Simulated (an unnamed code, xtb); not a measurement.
Relative energy of two isomers of C2H7FN2Si2

Structure I is `C=CN1[SiH2]N[Si@@H]1F`, a singlet and structure II is `C#C[SiH2]N[Si@H](N)F`, a singlet. Both are isolated molecules in the gas phase, relaxed with PBE-D3(BJ)/def2-SVP; each stands in its lowest conformer found.

**Question.** Which of the two would you expect CCSD(T)/def2-SVP + ΔMP2/def2-TZVPP electronic energies to favour?

**Answer.** Structure I; the calculation gives E(II) − E(I) = +0.789 eV.

How the difference moves with the method:

```csv
level,geometry,E(II) − E(I) (eV),departure from the last row (eV),"job, with rough time for the two"
GFN2-xTB,GFN2-xTB,+1.744,+0.955,optimisation
HF/STO-3G,GFN2-xTB,+1.179,+0.390,"single point, 0.4 s"
r2SCAN-D4/def2-SVP,GFN2-xTB,+1.132,+0.342,"single point, 4.1 s"
PBE-D3(BJ)/def2-SVP,PBE-D3(BJ)/def2-SVP,+1.253,+0.463,"optimisation, 42 s"
HF/def2-SVP,PBE-D3(BJ)/def2-SVP,+0.786,−0.004,part of the CCSD(T) run
MP2/def2-SVP,PBE-D3(BJ)/def2-SVP,+0.844,+0.054,part of the CCSD(T) run
CCSD(T)/def2-SVP,PBE-D3(BJ)/def2-SVP,+0.902,+0.113,single point
CCSD(T)/def2-SVP + ΔMP2/def2-TZVPP,PBE-D3(BJ)/def2-SVP,+0.789,,"single point, 81 s"
```

As drawn, II has 1 C≡C, 1 C–Si, 2 N–H in place of 1 C=C, 1 C–N, 1 N–Si, 2 C–H. Structure I has a 4-membered ring, II no ring.

None of the levels shown reverses the order. The largest departure from CCSD(T)/def2-SVP + ΔMP2/def2-TZVPP is that of GFN2-xTB, 0.955 eV. The last row adds to CCSD(T) the change of the MP2 difference between the two basis sets, here −0.113 eV.

With thermal terms from frequencies at re-optimised GFN2-xTB minima (ideal gas, soft modes damped towards free rotors, one conformer each, 298.15 K, 1 atm): the zero-point term adds −0.104 eV; ΔH is +0.740 and ΔG +0.610 eV.

The correlated steps freeze 15 core orbitals. Codes used: unnamed code, xtb 6.7.1; the last row on 4 threads of Arm Neoverse V1 on a shared host.
